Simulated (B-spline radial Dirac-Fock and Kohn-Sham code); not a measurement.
Photoelectron lines of Pa at 150 eV

System: neutral protactinium, [Rn] 5f2 6d1 7s2.

Input of the calculation (task.json; shells as n, l, electrons):

```json
{"items": [{
  "Z": 91,
  "q": 0,
  "cfg": [[1, 0, 2], [2, 0, 2], [2, 1, 6], [3, 0, 2], [3, 1, 6], [3, 2, 10], [4, 0, 2], [4, 1, 6], [4, 2, 10], [4, 3, 14], [5, 0, 2], [5, 1, 6], [5, 2, 10], [5, 3, 2], [6, 0, 2], [6, 1, 6], [6, 2, 1], [7, 0, 2]],
  "A": 231,
  "rrms": 5.6995,
  "do": ["binding", "quiet", "photo", "scan"],
  "hv": [21.22, 40.81, 60, 80, 100, 150, 200, 300, 400, 600, 800, 1000, 1253.6, 1486.9, 2000, 2984.4, 4000, 5414.7, 6000, 8047.8, 9251.7, 12000, 15000, 17479.3, 22162.9, 30000, 40000, 59318.2, 80000, 100000, 150000, 200000]
}]}
```

Command: `python xray_run.py task.json out`

Model: independent-particle photoionisation in a Dirac-Hartree-Slater potential with a Latter tail, all multipoles, thresholds from Dirac-Fock ΔSCF. Program: a radial atomic solver. The asymmetry parameter β is from the dipole term alone. Kinetic energies are from the vacuum level. Open shells are spread statistically over j, without multiplet splitting.

The last column is dσ/dΩ = σ/(4π) · [1 − (β/2) P₂(cos θ)] at θ = 90° from the beam of unpolarised light.

```
subshell  electrons  binding (eV)  kinetic (eV)  σ (kb)      β  dσ/dΩ (kb/sr)
   5d3/2          4         105.5         44.53    1050   1.32            111
   5d5/2          6         98.05         51.95       ?      ?              ?
   5f5/2       0.86          5.17         144.8    49.3   1.28           5.18
   5f7/2       1.14          4.57         145.4    53.9   1.39           5.79
      6s          2         53.04         96.96    43.0   0.35           3.72
   6p1/2          2         32.54         117.5    79.1   0.85           7.63
   6p3/2          4         24.11         125.9     114  -0.28           8.48
   6d3/2        0.4          4.64         145.4    2.98   1.66          0.335
   6d5/2        0.6          4.39         145.6    3.60   1.19          0.372
      7s          2          5.15         144.9    7.27   0.87          0.704
```

Q: What are σ and β for 5d5/2?

A: σ = 1130 kb, the largest of all subshells and 45 % of the total, and β = 1.79, which gives dσ/dΩ = 130 kb/sr.

At such low photon energies correlation between channels can change these cross sections by tens of per cent.
